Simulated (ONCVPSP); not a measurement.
Scattering properties, ONCV potential for Po (Z = 84)

* Element: Po (Z = 84)
* Generator: ONCVPSP 4.0.1
* Type: optimised norm-conserving Vanderbilt (ONCV)
* Functional: PBE
* Relativity: scalar-relativistic
* Frozen core: [Xe] 4f14
* Valence charge: 16
* Reference configuration: 5d10 6s2 6p4
* Partial waves: 6s: rc 1.60 bohr, ncon 5, nbas 9, qcut 3.6 1/bohr, 2 projectors, debl 3.1 Ha; 6p: rc 2.00 bohr, ncon 4, nbas 9, qcut 4.2 1/bohr, 3 projectors, debl 1 Ha; 5d: rc 1.10 bohr, ncon 4, nbas 8, qcut 8.8 1/bohr, 3 projectors, debl 1.3 Ha
* Local potential: polynomial inside 1.00 bohr (lpopt 5, dvloc0 0 Ha)
* Core correction: Teter function, fcfact 2.5, rcfact 1.4

The phase is arctan(r·R′/R) of the radial function R(r), unwrapped; energies in Ha, scanned from -3 to 5 Ha. A pole is an energy at which the radial function vanishes at the test radius. The pseudo phase is shifted by a multiple of π to meet the all-electron one at the reference energy, and phase errors are pseudo minus all-electron; the curves can meet again beyond the range given. Levels narrower than the energy grid can be missing from the lists of poles.

For each channel, where are the poles, and over which energies does the pseudopotential scatter like the atom?

| channel | radius (bohr) | reference energy (Ha) | poles, all-electron | poles, pseudo | unbroken range about the reference energy with phases within 0.05 rad | phase error 1 Ha above the reference energy (rad) |
| --- | --- | --- | --- | --- | --- | --- |
| s | 1.62 | -0.62 | 4.17 | 4.17 | the whole range | +0.000 |
| p | 2.03 | -0.21 | 2.52 | 2.52 | the whole range | +0.000 |
| d | 1.12 | -1.22 | 4.15 | 4.15 | the whole range | +0.000 |

Note: ghosts flagged at negative energy: s at -146.6 eV, p at -265.8 eV, p at -85.8 eV, d at -904.4 eV; GHOST(+) flagged for s at 193.9 eV, p at 461.8 eV. A true bound ghost makes a file unfit for plane-wave use.

Phases in the d channel:

```csv
E (Ha),all-electron,pseudo
-2.98,-0.015,-0.015
-2.54,-0.326,-0.326
-2.10,-0.606,-0.606
-1.66,-0.828,-0.828
-1.22,-0.993,-0.993
-0.78,-1.115,-1.115
-0.34,-1.207,-1.207
0.10,-1.278,-1.278
0.54,-1.334,-1.334
0.98,-1.380,-1.380
1.42,-1.419,-1.419
1.86,-1.451,-1.451
2.30,-1.480,-1.480
2.74,-1.505,-1.505
3.18,-1.527,-1.527
3.62,-1.548,-1.548
4.06,-1.567,-1.567
4.50,-1.585,-1.585
4.94,-1.603,-1.603
```

The phases are scanned on a grid, which can step over a narrow ghost, so a range of agreement may be shorter than given.

Timing: the ONCVPSP run behind this needed 5.5 s of wall time on one thread (processor not recorded).
